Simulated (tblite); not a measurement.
Compound: C5H10N2SSi.
Cartesian coordinates in Å at the GFN2-xTB level; atoms count from 1:
```
atom  x, y, z in Å
N1    -0.9778   -3.4039   -0.2724
C2    -1.0792   -2.3631   -0.7336
C3    -1.1789   -1.0325   -1.2788
C4    -0.6033   -0.0155   -0.2932
N5     0.7832   -0.2337   -0.0470
Si6    1.9839    0.9761    0.1153
S7     3.8234   -0.0807    0.4296
C8    -1.4969    0.4736    0.8142
C9    -1.1449    1.3775   -0.3336
H10   -0.6173   -0.9946   -2.2174
H11   -2.2289   -0.8135   -1.4845
H12    0.9496   -1.1389    0.3754
H13    2.0589    1.7160   -1.1416
H14    1.9120    1.8597    1.2756
H15    3.7258   -0.8836   -0.6177
H16   -2.5024    0.0871    0.8839
H17   -1.0387    0.6765    1.7694
H18   -0.4700    2.1955   -0.1439
H19   -1.9085    1.6073   -1.0616
```

Method: GFN2-xTB as coded in tblite; computed harmonic values from a numerical Hessian at the method's own geometry, unscaled. Errors from tens to a few hundred cm⁻¹ against measured bands are possible. Modes of hydrogen on silicon and sulfur can be 10 to 20 % off. One conformer, not necessarily the lowest.

Harmonic wavenumbers (cm⁻¹): 36.1, 45.2, 59.7, 98.0, 123.0, 133.4, 195.9, 297.8, 317.9, 380.1, 382.6, 393.7, 480.2, 512.4, 525.5, 577.6, 596.3, 683.9, 730.8, 762.4, 792.2, 796.1, 861.4, 898.1, 920.4, 973.0, 992.2, 1008.2, 1054.0, 1068.4, 1107.2, 1126.6, 1143.8, 1231.1, 1256.7, 1331.3, 1383.9, 1411.1, 1433.8, 1485.1, 2261.5, 2289.9, 2412.5, 2478.2, 2953.4, 2978.0, 3086.2, 3090.8, 3109.0, 3125.3, 3392.9.

A = 1694, B = 677.8, C = 525.1 MHz; mass 158.033 u (most abundant isotopes); point group C1, symmetry number 1.

Task: Zero-point energy?

Result: ½Σν̃ = 30392 cm⁻¹ = 363.57 kJ/mol.

Task: Give the ideal-gas entropy at 350 K and 1 bar in the rigid-rotor, harmonic-oscillator model (classical rotation).

Result: Translation 175.33, rotation 130.27, vibration 183.63: S = 489.2 J/(mol K).

Task: And Cp and H(350 K) − H(0)?

Result: Cp = 206.17 J/(mol K), of which vibrations give 172.91 (their classical limit is 51 R = 424.0); H(350 K) − H(0) = 43.45 kJ/mol without the zero-point energy, 31.81 from vibrations.

Task: How do the functions run with temperature in this model?

Result: 
| T (K) | S (J/(mol K)) | Cp (J/(mol K)) | H − H(0) (kJ/mol) | G − H(0) (kJ/mol) | ln q(vib) |
| --- | --- | --- | --- | --- | --- |
| 50 | 264.9 | 66.2 | 2.42 | -10.83 | 1.07 |
| 100 | 318.3 | 89.7 | 6.34 | -25.49 | 2.92 |
| 298.15 | 458.0 | 183.4 | 33.35 | -103.21 | 9.52 |
| 373.15 | 502.7 | 215.6 | 48.34 | -139.26 | 11.87 |
| 500 | 572.3 | 259.9 | 78.63 | -207.52 | 15.74 |
| 750 | 689.7 | 318.6 | 151.53 | -365.77 | 22.85 |
| 1000 | 786.9 | 356.2 | 236.19 | -550.70 | 29.28 |

q(vib) and H(0) count from the zero-point level.

Task: Blend soft modes into free rotors: weight 1/[1 + (100 cm⁻¹/ν̃)⁴] for the oscillator and the rest for a rotor with moment μB/(μ + B), μ = h/(8π²ν), B = 10⁻⁴⁴ kg m². What vibrational entropy results?

Result: 162.76 J/(mol K) in place of 183.63, which changes −T·S at 350 K by +7.31 kJ/mol.

Task: Which modes carry the vibrational entropy at 350 K?

Result: 36.1 cm⁻¹: 24.18; 45.2 cm⁻¹: 22.32; 59.7 cm⁻¹: 20.02; 98.0 cm⁻¹: 15.93; 123.0 cm⁻¹: 14.07; 133.4 cm⁻¹: 13.41 J/(mol K); the other 45 give 73.69 together.

Hindered rotation and anharmonicity are outside this model. Other conformers, if any are populated, would add a mixing term that is left out. The structure is chiral; the term R ln 2 for an equal mix with its mirror image is left out.

The GFN2-xTB harmonic vibrations run behind this (19 atoms in its input) took 1.5 s on one thread of Arm Neoverse N1, with a peak memory of 0.18 GiB. The host was shared with other jobs, which can slow a run.
